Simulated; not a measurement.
The numbers below are computed, except where a source is named.
Pa2+, 89 electrons, occupied as [Xe] 4f14 5d10 5f2 6s1 6p6 6d1 7s1 (not the ground configuration).

Level of theory: Dirac Kohn-Sham, PBE, spin-unpolarised, spherical densities, finite nucleus; open shells are shared between the two j in proportion to 2j + 1; Fermi nuclear charge, rms radius 5.6995 fm (a radial shooting solver on a logarithmic mesh with Libxc functionals).

Energy parts (eV):
total: -742437.10
kinetic: 902779.84
electron-nucleus: -1908474.19
Hartree: 275998.91
exchange-correlation: -12741.66

Orbitals (lengths in bohr, moments of r in powers of bohr; <r^-3> diverges for s and p1/2):
| orbital | occ. | eigenvalue (eV) | <r> | <1/r> | <r^-3> | <r^4> | small-component weight |
|---|---|---|---|---|---|---|---|
| 1s1/2 | 2 | -112648.0 | 0.01388 | 120.1 | - | 2.080e-07 | 1.24e-01 |
| 2s1/2 | 2 | -20967.71 | 0.05750 | 30.30 | - | 0.00002838 | 2.92e-02 |
| 2p1/2 | 2 | -20231.40 | 0.04660 | 30.28 | - | 0.00001626 | 2.93e-02 |
| 2p3/2 | 4 | -16606.40 | 0.05669 | 22.50 | 33960 | 0.00003017 | 2.49e-02 |
| 3s1/2 | 2 | -5286.258 | 0.1496 | 11.04 | - | 0.001010 | 1.00e-02 |
| 3p1/2 | 2 | -4947.204 | 0.1406 | 10.96 | - | 0.0008572 | 9.97e-03 |
| 3p3/2 | 4 | -4114.488 | 0.1588 | 8.903 | 8382 | 0.001346 | 8.66e-03 |
| 3d3/2 | 4 | -3568.083 | 0.1370 | 8.806 | 1490 | 0.0008546 | 8.56e-03 |
| 3d5/2 | 6 | -3398.100 | 0.1424 | 8.386 | 1154 | 0.0009730 | 8.23e-03 |
| 4s1/2 | 2 | -1350.369 | 0.3258 | 4.730 | - | 0.02065 | 3.61e-03 |
| 4p1/2 | 2 | -1197.276 | 0.3242 | 4.623 | - | 0.02107 | 3.51e-03 |
| 4p3/2 | 4 | -981.4331 | 0.3605 | 3.917 | 2196 | 0.03181 | 3.01e-03 |
| 4d3/2 | 4 | -735.0017 | 0.3578 | 3.735 | 364.9 | 0.03370 | 2.80e-03 |
| 4d5/2 | 6 | -695.1700 | 0.3688 | 3.588 | 275.1 | 0.03780 | 2.68e-03 |
| 4f5/2 | 6 | -371.6513 | 0.3596 | 3.315 | 67.25 | 0.04146 | 2.34e-03 |
| 4f7/2 | 8 | -361.3838 | 0.3651 | 3.260 | 63.03 | 0.04386 | 2.29e-03 |
| 5s1/2 | 2 | -311.3707 | 0.6830 | 2.088 | - | 0.3817 | 1.14e-03 |
| 5p1/2 | 2 | -252.4018 | 0.7115 | 1.977 | - | 0.4619 | 1.05e-03 |
| 5p3/2 | 4 | -202.1687 | 0.7904 | 1.717 | 509.1 | 0.7030 | 8.82e-04 |
| 5d3/2 | 4 | -115.4497 | 0.8895 | 1.494 | 69.32 | 1.221 | 6.94e-04 |
| 5d5/2 | 6 | -108.0133 | 0.9176 | 1.440 | 51.59 | 1.384 | 6.57e-04 |
| 6s1/2 | 1 | -62.6325 | 1.496 | 0.8895 | - | 8.848 | 2.84e-04 |
| 6p1/2 | 2 | -45.3779 | 1.661 | 0.7922 | - | 13.93 | 2.29e-04 |
| 6p3/2 | 4 | -36.6922 | 1.872 | 0.6890 | 85.75 | 22.51 | 1.82e-04 |
| 5f5/2 | 0.857143 | -19.8836 | 1.439 | 0.9190 | 5.504 | 12.69 | 2.89e-04 |
| 5f7/2 | 1.14286 | -19.0895 | 1.472 | 0.8980 | 5.044 | 14.04 | 2.78e-04 |
| 6d3/2 | 0.4 | -16.7591 | 2.588 | 0.4912 | 7.221 | 91.38 | 9.42e-05 |
| 7s1/2 | 1 | -16.1250 | 3.451 | 0.3687 | - | 247.6 | 5.83e-05 |
| 6d5/2 | 0.6 | -15.9946 | 2.682 | 0.4728 | 5.294 | 105.0 | 8.78e-05 |

The highest occupied level is 6d5/2 at -15.995 eV. The density falls to 0.001 e/bohr^3 at r = 4.55 bohr. The electron density at the nucleus is 5.722e+06 e/bohr^3.

The run behind this took 0.23 s (wall time) on one thread (processor not recorded).
